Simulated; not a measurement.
Computed with an electronic-structure code on PBE0-D4/def2-TZVP structures; ΔE is electronic, products minus reactants. CCSD(T)/CBS adds triple-zeta CCSD(T) − MP2 to the extrapolated MP2 energy (def2 sets, frozen cores). DFT in def2-TZVPP. Elements past krypton have def2 core potentials. For Sn outer-core shells are correlated without core-valence functions, which leaves a few kJ/mol of doubt a bond. Each species was taken in one conformer, which may not be the lowest.

Reaction (formal exchange of groups at the Sn–C bond): `[CH3][Sn]([OH])([OH])[Cl]` + `OC(O)(F)Cl` → `[OH][Sn]([OH])([Cl])[Cl]` + `CC(O)(O)F`

`[CH3][Sn]([OH])([OH])[Cl]`:

Z-matrix (Å, degrees):
```
C
Sn 1 2.108
H 1 1.089 2 108.6
H 1 1.089 2 108.8 3 -119.7
H 1 1.088 2 109.2 3 120.1
O 2 1.953 1 114.7 3 -46.8
O 2 1.947 1 108.7 3 73.5
Cl 2 2.334 1 113.2 3 -165.8
H 6 0.961 2 112.2 1 -125.3
H 7 0.961 2 113.4 1 -166.6
```

`OC(O)(F)Cl`:

Z-matrix (Å, degrees):
```
C
O 1 1.361
F 1 1.344 2 110.8
O 1 1.362 2 114.2 3 118.8
Cl 1 1.788 2 106.1 3 -117.4
H 2 0.966 1 107.0 3 -64.7
H 4 0.963 1 108.2 2 63.5
```

`[OH][Sn]([OH])([Cl])[Cl]`:

Z-matrix (Å, degrees):
```
Sn
O 1 1.931
Cl 1 2.289 2 108.1
O 1 1.938 2 106.3 3 121.3
Cl 1 2.301 2 112.2 3 -119.3
H 2 0.963 1 111.6 3 -140.3
H 4 0.962 1 113.6 2 152.7
```

`CC(O)(O)F`:

Z-matrix (Å, degrees):
```
C
C 1 1.506
H 1 1.089 2 109.6
H 1 1.090 2 109.9 3 119.7
H 1 1.089 2 109.3 3 -120.0
O 2 1.358 1 110.0 3 56.9
O 2 1.383 1 114.6 3 179.1
F 2 1.397 1 107.7 3 -62.4
H 6 0.965 2 107.5 1 168.3
H 7 0.962 2 108.5 1 68.1
```

| level | ΔE (kcal/mol) |
| --- | --- |
| PBE-D4 | -27.5 |
| ωB97X-V | -30.2 |

Task: What does CCSD(T)/CBS give? (An estimate is asked.)

Result: the program gave: -30.5 kcal/mol. The listed levels differ from it by 3.0, 0.3 kcal/mol.

Largest T1 diagnostic among the species: 0.013.

In def2-TZVPP, CCSD(T) changes the Hartree–Fock value by +5.8 kcal/mol (the triples alone add +0.8 kcal/mol) and MP2 changes it by +6.2 kcal/mol. From PBE to PBE0 (25 % exact exchange), in def2-TZVPP and without D4, ΔE moves by −1.8 kcal/mol.

CCSD(T)/CBS has its own doubt, a few kJ/mol and more with outer-core shells, so smaller differences from it don't rank the levels.

Wall times of runs on species here (7 to 10 atoms): PBE-D4/def2-TZVPP single point (4 runs), 1.2 to 2.8 s each; PBE0-D4/def2-TZVPP single point (4 runs), 1.6 to 3.4 s each; wB97X-V/def2-TZVPP single point (4 runs), 3.6 to 8.5 s each; PBE0-D4/def2-TZVP relaxation (4 runs), 16 to 49 s each; CCSD(T)/def2-TZVPP single point (4 runs), 66 s to 1.9 min each; PBE0-D4/def2-TZVP vibrational analysis (3 runs), 66 s to 1.9 min each. They ran on 2 to 4 threads of various Arm Neoverse and Intel Xeon processors. The hosts were shared with other jobs. The program was a development build.
